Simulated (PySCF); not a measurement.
# Dipole response of At⁻ (astatine, charge -1)

[Rn], closed-shell 1S. Calculation: PySCF 2.14, in aug-cc-pwCVTZ-DK3 (11s10p8d5f1g, 125 functions); scalar relativity by spin-free X2C-1e. Coupled (time-dependent) response in atomic units; α is the mean over directions.

| method | mean α (bohr³) | C₆ (like pair) | S(−4) |
| --- | --- | --- | --- |
| MN15 | 79.67 | 1289 | 1628 |

S(−4) is the Cauchy moment in α(ω) = α(0) + S(−4) ω² + …

α(iu) at MN15:

```
u (hartree)  α(iu) (bohr³)
          0          79.67
     0.0500          75.90
      0.100          67.22
      0.200          48.87
      0.300          35.46
      0.500          20.43
      0.750          12.12
       1.00          8.172
       1.50          4.648
       2.00          3.108
       3.00          1.734
       5.00         0.7830
```

A single London oscillator, α(iu) = α/(1 + u²/ω²), gives C₆ = (3/4) ω α². Matching the computed C₆ needs ω = 4 × 1289 / (3 × 79.67²) = 0.271 hartree.

For an ion, C₆ is the dispersion term alone; charge-induced terms of lower order in 1/R come first.

Spin-orbit coupling, which splits the p, d and f shells strongly at this Z, is absent.
